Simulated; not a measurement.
Ligand exchange: NaBr + Zn(CH3)(NH2) → NaNH2 + Zn(CH3)Br

Species: NaBr, singlet; Zn(CH3)(NH2), singlet; NaNH2 `[NH2][Na]`, singlet; Zn(CH3)Br, singlet. The partners trade Br for NH2: Na–Br and Zn–NH2 bonds give way to Na–NH2 and Zn–Br.

Shapes, held fixed at every level: PBE0-D4/def2-TZVP. Programs: an electronic-structure code. Electronic energies: no zero-point or thermal term.

| level | kind | ΔE (kJ/mol) | core time (sum over the molecules) |
| --- | --- | --- | --- |
| HF/def2-SVP | Hartree–Fock | +112.2 | – |
| SPW92/def2-TZVPP | LDA | +104.5 | 7.6 s |
| PBE-D4/def2-TZVPP | GGA | +97.7 | 14 s |
| B3LYP-D4/def2-TZVPP | global hybrid | +100.4 | 23 s |
| r2SCAN0-D4/def2-TZVPP | global hybrid | +107.9 | 27 s |
| wB97X-V/def2-TZVPP | range-separated hybrid | +106.7 | 44 s |
| wB97M-V/def2-TZVPP | range-separated hybrid | +102.7 | 65 s |

wB97M-V/def2-TZVPP gives ΔE = +102.7 kJ/mol; the levels span +97.7 to +112.2. The median of the levels is +104.5. No measured value is set beside it here. Relativity is left out for Br, Zn unless named. Core time is wall time times threads, on shared x86 and Arm servers, and rough.

Cost: 31 timed runs behind this (inputs of 2 to 8 atoms) needed 0.25 to 59 s of wall time each (median 1.6 s), on 2 to 4 threads of various AMD EPYC and Arm Neoverse processors (where recorded). Some hosts were shared with other jobs. The program was a development build.
